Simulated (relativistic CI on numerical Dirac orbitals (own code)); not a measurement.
What each ingredient does to the levels of Es⁹⁰⁺

Base calculation: Dirac-Coulomb-Breit CI, KLI orbitals optimised for each configuration, model QED, unscaled Slater integrals.

CI space (outside the closed core 1s2): 2s²2p⁵, 2s2p⁶, 2s²2p⁴3s, 2s²2p⁴3p, 2s²2p⁴3d, 2p⁶3s, 2p⁶3p, 2p⁶3d, 2s2p⁵3s, 2s2p⁵3p, 2s2p⁵3d, 2s²2p⁴4s, 2s²2p⁴4p, 2s²2p⁴4d, 2s²2p⁴4f, 2s²2p³3s², 2s²2p³3s3p, 2s²2p⁴5s, 2s²2p³3s3d, 2s²2p⁴5p, 2s²2p³3p², 2s²2p⁴5d, 2s²2p⁴5f, 2s²2p⁴5g, 2s²2p³3p3d, 2s2p⁵4s, 2s2p⁴3s², 2s²2p³3d², 2s2p⁵4p, 2s2p⁵4d, 2s2p⁵4f, 2s2p⁴3s3p, 2s2p⁴3s3d, 2s2p⁴3p², 2s2p⁴3p3d, 2s2p⁵5s. Levels of other configurations are missing.

The lowest level and the first level of each name with at least 55 % of one term (blank where a level has no safe partner in the second run):

```tsv
Level	Base (eV)	Shift (eV)
2s²2p⁵ ²P°3/2	0.0	0.0
2s²2p⁵ ²P°1/2	5667.8	-0.3
2s2p⁶ ²S1/2	6446.2	+0.5
2s²2p⁴3s ⁴P5/2	14959.0	-3.3
2s²2p⁴3s ²P3/2	14976.2	-3.4
2s²2p⁴3s ²S1/2	15062.3	-3.5
2s²2p⁴3p ²P°1/2	15279.2	-3.4
2s²2p⁴3p ⁴D°7/2	16802.1	-3.0
2s²2p⁴3d ²D3/2	17113.6	-3.7
2s²2p⁴3d ⁴F9/2	17350.6	-3.5
2s²2p⁴3d ²P1/2	17372.8	-3.5
2s²2p⁴3s ⁴P3/2	20660.3	-2.3
2s²2p⁴3s ²P1/2	20674.9	-2.4
2s²2p⁴3s ²D5/2	20676.5	-2.3
```

At this charge energies of transitions that change n are usually good to better than 1 %, and those within a shell (Δn = 0) to a few per cent.

(1) One thing was changed in a second run, which moved the levels as shown. Which?
A. valence Slater integrals scaled by 0.9
B. Breit term removed
C. one mean potential for all configurations
D. non-relativistic limit
E. QED terms removed
F. configuration mixing switched off

Answers

(1) C. One mean potential for all configurations. One potential for all configurations removes the relaxation of the orbitals, which moves whole configurations and changes the integrals a little.

LS names give the leading component of a level, which can be under half, so a name can repeat, a term be missing and a line seem to break the LS rules.

Time and hardware: of two timed runs behind this, the shorter took 2.2 s of wall time and the longer 2.6 s, on one thread (processor not recorded).
